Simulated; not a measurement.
The berkelium ion Bk19+, configuration [Xe] 4f14 5d10 (the NIST ground configuration). Method: Dirac Kohn-Sham, LB94 model potential, spin-unpolarised, spherical densities, finite nucleus; Fermi nuclear charge, rms radius 5.82 fm (estimated from 0.836 A^(1/3) + 0.57 fm); computed with a radial shooting solver on a logarithmic mesh with Libxc functionals.

Normalised radial functions P(r) = r R(r) (large component), r in bohr:

r	4f7/2	5s1/2
0.0006843	0.0000	0.1461
0.001037	0.0000	0.1880
0.001585	0.0000	0.2367
0.002403	0.0000	0.2847
0.003642	0.0000	0.3200
0.005566	0.0000	0.3176
0.008437	0.0002	0.2405
0.01289	0.0011	0.0489
0.01954	0.0051	-0.2360
0.02963	0.0210	-0.4676
0.04527	0.0802	-0.3370
0.06862	0.2568	0.2769
0.104	0.6712	0.6745
0.159	1.3440	-0.1492
0.241	1.8334	-0.9575
0.3682	1.5688	0.3495
0.5582	0.7332	1.5950
0.8461	0.1535	0.8583
1.293	0.0096	0.1103
1.96	0.0001	0.0024
2.995	0.0000	0.0000

4f7/2: eigenvalue -895.65 eV, 0 radial nodes, <r> = 0.321 bohr, 90 % of the charge inside 0.493 bohr. 5s1/2: eigenvalue -779.38 eV, 4 radial nodes at r = 0.0140, 0.0583, 0.151, 0.341 bohr, <r> = 0.591 bohr, 90 % of the charge inside 0.831 bohr.

Cost: the run behind this took 0.21 s (wall time) on one thread (processor not recorded).
